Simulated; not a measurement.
Reactions of C₂H₆GeO₂ (`[CH3][GeH2][C](=O)O`).

Calculated with an electronic-structure code (gas phase, PBE0-D4/def2-TZVP geometries, no zero-point term in ΔE). CCSD(T)/CBS adds triple-zeta CCSD(T) − MP2 to the extrapolated MP2 energy (def2 sets, frozen cores). This one scheme is used for every species. Open shells (•) are unrestricted, without spin–orbit coupling. For Br, Ge outer-core shells are correlated without core-valence functions, which leaves a few kJ/mol of doubt a bond. Scalar relativity is left out up to krypton. One conformer a species, not always the lowest.

Q: Order these by ΔE at CCSD(T)/CBS, lowest first. (An estimate is asked.)
A. `[CH3][GeH2][C](=O)O` → `O=[C]O`• + `[CH3][GeH2]`•
B. `[CH3][GeH2][C](=O)O` + CH₃OH → `C[O][GeH2][CH3]` + `O=CO`
C. `[CH3][GeH2][C](=O)O` + H₂ → `O=[C](O)[GeH3]` + CH₄
D. `[CH3][GeH2][C](=O)O` + `CC` → `CCC(=O)O` + `[CH3][GeH3]`
E. `[CH3][GeH2][C](=O)O` → `[CH3][GeH2][O]C=O`
F. `[CH3][GeH2][C](=O)O` + H₂ → `[CH3][GeH2][CH]=O` + H₂O
G. `[CH3][GeH2][C](=O)O` → `[CH3][GeH]` + `O=CO`
H. `[CH3][GeH2][C](=O)O` + HBr → `[CH3][GeH2][Br]` + `O=CO`

A: H (-25.0 kcal/mol), E (-14.6 kcal/mol), B (-11.2 kcal/mol), C (-7.7 kcal/mol), D (-1.8 kcal/mol), F (+3.9 kcal/mol), G (+35.4 kcal/mol), A (+81.0 kcal/mol).

Largest T1 diagnostic: 0.022, for `O=[C]O`•.

Wall times of runs on species here (2 to 12 atoms): PBE0-D4/def2-TZVP relaxation (18 runs), 0.15 s to 2.2 min each; PBE0-D4/def2-TZVP vibrational analysis (16 runs), 0.15 s to 3.5 min each. They ran on 2 to 4 threads of various AMD EPYC, Arm Neoverse and Intel Xeon processors (where recorded). Some hosts were shared with other jobs. The program was a development build.
